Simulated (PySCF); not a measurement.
## Levels of Bh¹⁰⁴⁺ from EOM-EA-GCCSD

Reference: closed-shell Bh¹⁰⁵⁺, 1s2; one electron is added. Calculated with PySCF 2.14, two-component X2C-1e with screened spin-orbit coupling, an even-tempered Gaussian basis (15 s from 55 bohr⁻², ratio 2.6; 13 p from 72 bohr⁻², ratio 2.6; 6 d from 74 bohr⁻², ratio 2.8; 3 f from 3100 bohr⁻², ratio 2.8); frozen nothing; the 20 highest virtual spinors dropped; of the others 56 kept and the rest restored at second order. No Breit or QED terms. Binding energies in eV.

```
level  Koopmans  second order  EOM-CCSD
2s1/2   48509.5       48510.0   48510.0
2p1/2   48223.1       48224.0   48224.0
2p3/2   39037.5       39037.9   39037.9
```

Electric-dipole lines between these computed levels:

```
lower  upper  ΔE (eV)  vacuum wavelength (nm)
2s1/2  2p1/2   286.05                   4.334
2s1/2  2p3/2   9472.1                  0.1309
```

Only part of the computed levels is shown.
